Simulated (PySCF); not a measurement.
Molecule: `[SiH3][GeH2][GeH3]`, Ge2H8Si.

Geometry (Å), atoms numbered from 1 in this order:
```xyz
11

Si    1.9655    0.7687   -0.0101
Ge    0.2313   -0.8099   -0.1041
Ge   -2.0343   -0.0876    0.0855
H     3.2657    0.1139   -0.1495
H     1.8121    1.7437   -1.0910
H     1.9271    1.4812    1.2682
H     0.4026   -1.8990    0.9360
H     0.2940   -1.6454   -1.3676
H    -2.4553    0.8903   -0.9753
H    -2.3426    0.6281    1.3708
H    -3.0606   -1.1812    0.0111
```

Frames of a GFN2-xTB Langevin trajectory at 300 K; GIAO PBE0/pcSseg-1 shieldings in PySCF, gas phase, non-relativistic; equivalent atoms averaged within each frame.

δ = σ(ref) − σ, references computed at the same level: ²⁹Si (σ = 349.16 ppm) and ¹H (σ = 31.72 ppm) against TMS; ⁷³Ge (σ = 1330.96 ppm) against GeMe4. The references are static minima.

How do the shifts (ppm) fluctuate along the trajectory?

## Answers


| time (fs) | Si1 | Ge3 | Ge2 | H4/H5/H6 | H9/H10/H11 | H7/H8 |
| --- | --- | --- | --- | --- | --- | --- |
| optimised geometry | -107.8 | -346 | -393 | 3.71 | 3.30 | 3.33 |
| 250 | -93.3 | -330 | -407 | 4.47 | 3.81 | 3.45 |
| 425 | -108.3 | -360 | -395 | 3.77 | 3.64 | 3.54 |
| 625 | -110.8 | -312 | -387 | 4.11 | 4.15 | 3.44 |
| 800 | -104.9 | -364 | -385 | 3.90 | 3.42 | 3.91 |
| 1000 | -98.4 | -318 | -381 | 4.76 | 3.82 | 3.12 |
| mean of frames | -103.2 | -337 | -391 | 4.21 | 3.77 | 3.49 |
| standard deviation | 7.2 | 24 | 10 | 0.41 | 0.27 | 0.28 |

5 frames give an uncertainty of the mean of about the standard deviation over 2.2 at best, since frames this close in time may not be independent; classical motion lacks zero-point vibration, and the reference would need the same averaging.

Timing: 6 timed runs behind this (PBE0/pcSseg-1 NMR shielding; inputs of 11 atoms) took 11 to 33 s of wall time each (median 32 s), on one thread of Intel Xeon at 2.5 GHz (where recorded). Some hosts were shared, so the times are rough.
